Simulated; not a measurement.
Q: Es52+, 47 electrons, occupied as [Kr] 4d10 4f1. All-electron calculation, non-relativistic Kohn-Sham, PBE, spin-polarised, spherical densities, point nucleus; open shells are filled with parallel spins first (spin-orbit coupling, left out, can overturn this in heavy ions); relativity is left out, which matters for an element this heavy. Program: a radial shooting solver on a logarithmic mesh with Libxc functionals. Some entries of the table are withheld. Estimate them.

orbital  occ.  eigenvalue (eV)  <1/r> (bohr^-1)  <r^2> (bohr^2)
1s down     1        -119531.9            98.44       0.0003113
1s up       1        -119531.9            98.44       0.0003113
2s up       1        -23140.99            23.42        0.004752
2s down     1        -23140.80            23.42        0.004752
2p up       3        -22521.54            23.47        0.003483
2p down     3        -22521.43            23.47        0.003482
3s up       1        -7799.054            9.392         0.02771
3s down     1        -7796.118            9.394         0.02770
3p up       3        -7500.589            9.354         0.02515
3p down     3        -7497.954            9.356         0.02514
3d up       5        -6947.386            9.286         0.01886
3d down     5        -6945.547            9.288         0.01885
4s up       1        -3581.990            4.662          0.1070
4s down     1        -3579.789            4.659          0.1070
4p up       3        -3441.807            4.610          0.1046
4p down     3        -3439.537            4.608          0.1047
4d up       5        -3187.866            4.511         0.09728
4d down     5        -3185.342            4.508         0.09736
4f up       1        -2864.612            4.351         0.07858
4f down     0        -2861.328            4.349         0.07867
5s up       0              (1)            2.712          0.3094
5s down     0              (2)            2.711          0.3096
5p up       0        -1982.835            2.676          0.3114
5p down     0        -1981.899            2.675          0.3116

A: 
(1) 5s up eigenvalue (eV): -2052.004
(2) 5s down eigenvalue (eV): -2051.085

Time and hardware: the calculation behind this needed 0.23 s of wall time on one thread (processor not recorded).
